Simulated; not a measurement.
The numbers below are computed, except where a source is named.
All-electron atom: Th7+ in [Hg] 6p3 (the NIST ground configuration).

Code: a radial shooting solver on a logarithmic mesh with Libxc functionals. Model: scalar-relativistic Kohn-Sham, LDA (Slater exchange, VWN5 correlation), spin-polarised, spherical densities, finite nucleus; open shells are filled with parallel spins first (spin-orbit coupling, left out, can overturn this in heavy ions); Fermi nuclear charge, rms radius 5.7848 fm.

Energy parts (eV):
total: -718645.30
kinetic: 836518.42
electron-nucleus: -1805187.78
Hartree: 261929.05
exchange-correlation: -11904.99

Orbitals (lengths in bohr, moments of r in powers of bohr; <r^-3> diverges for s and p1/2):
orbital,occ.,eigenvalue (eV),<r^-3>
1s up,1,-109908.4,-
1s down,1,-109908.3,-
2s up,1,-20449.85,-
2s down,1,-20449.76,-
2p up,3,-17146.76,43250
2p down,3,-17146.64,43250
3s up,1,-5184.885,-
3s down,1,-5184.782,-
3p up,3,-4262.120,10400
3p down,3,-4262.009,10400
3d up,5,-3429.874,1179
3d down,5,-3429.769,1179
4s up,1,-1361.766,-
4s down,1,-1361.610,-
4p up,3,-1059.760,2702
4p down,3,-1059.592,2702
4d up,5,-745.4678,277.8
4d down,5,-745.2867,277.9
4f up,7,-408.7472,61.25
4f down,7,-408.5601,61.27
5s up,1,-361.1243,-
5s down,1,-360.7298,-
5p up,3,-268.4226,626.4
5p down,3,-267.9726,627.4
5d up,5,-168.2847,52.09
5d down,5,-167.5606,52.54
6s up,1,-119.7246,-
6s down,1,-117.2457,-
6p up,3,-93.9709,136.0
6p down,0,-91.1986,137.0

The highest occupied level is 6p up at -93.971 eV. The density falls to 0.001 e/bohr^3 at r = 3.09 bohr. The electron density at the nucleus is 5.703e+06 e/bohr^3 (large components only). The spin density at the nucleus is -33.85 e/bohr^3 (1s -4.09, 2s 1.11, 3s 0.90, 4s -0.08, 5s -1.21, 6s -30.48).

The run behind this took 0.3 s (wall time) on one thread (processor not recorded).
